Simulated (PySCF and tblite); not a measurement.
Results of a calculation; reference values are marked as such.
C₅H₆F₂Se, numbered as in [F:1][C@H:2]1[CH2:3][CH:4]=[CH:5][Se:6][C@@H:7]1[F:8]. Level: CAM-B3LYP-D3(BJ)/pcSseg-1 (IEF-PCM, tetrahydrofuran)//GFN2-xTB, thermal terms from GFN2-xTB, symmetry numbers and mirror pairs counted. Conformers within 2.5 kcal/mol (GFN2-xTB free energy) were kept, 4 at most. GIAO shieldings: CAM-B3LYP/pcSseg-1 (IEF-PCM, tetrahydrofuran). Shifts are against TMS (¹H), TMS (¹³C) at the same level. Programs: PySCF with density fitting and tblite.

The 6-ring runs over atoms 2–3–4–5–6–7.

| conformer | shape | point group | mirror pair | ΔE(DFT) | Δ(G−E) at 298.15 K | δ C2 (ppm) |
| --- | --- | --- | --- | --- | --- | --- |
| 1 | 6-ring half-chair (ring torsions 22, 2, 6, -36, 66, -58°) | C1 | no | 0.00 | 0.00 | 87.6 |
| 2 | 6-ring envelope (ring torsions -27, -1, -2, 32, -64, 62°) | C1 | no | 1.98 | -0.13 | 97.5 |
| 3 | 6-ring boat (ring torsions -60, 3, 41, -39, -3, 57°) | C1 | no | 4.33 | -0.14 | 104.2 |

Energies in kcal/mol; the thermal term leaves out symmetry numbers and mirror images.

Work out the weights at 298.15 K and the ¹³C shift of C2 under fast exchange.

RT = 0.592 kcal/mol. Each conformer gets RT ln(σ/g), with σ the rotational symmetry number and g = 2 for a mirror pair: 1: σ = 1, g = 1, G = 0.00 + 0.00 + 0.00 = 0.00, 0.00 above the lowest, exp(−ΔG/RT) = 1.000; 2: σ = 1, g = 1, G = 1.98 − 0.13 + 0.00 = 1.85, 1.85 above the lowest, exp(−ΔG/RT) = 0.044; 3: σ = 1, g = 1, G = 4.33 − 0.14 + 0.00 = 4.20, 4.20 above the lowest, exp(−ΔG/RT) = 0.001. The sum is 1.045, so the weights are 95.7, 4.2, 0.1 %. The averaged shift is 88.0 ppm. At 298.15 K the leading conformer alone gives 87.6 ppm and bare DFT energies give 88.0 ppm.

Spin–orbit effects of the heavy atoms on shieldings are missing.


Conformer gaps in pcSseg-1 on xTB geometries can be 2 kcal/mol off for S=O, P=O and other polar bonds.

The calculation behind this (14 atoms in its input) took 2.2 min of wall time on one thread of Arm Neoverse V2. The host was shared with other jobs.
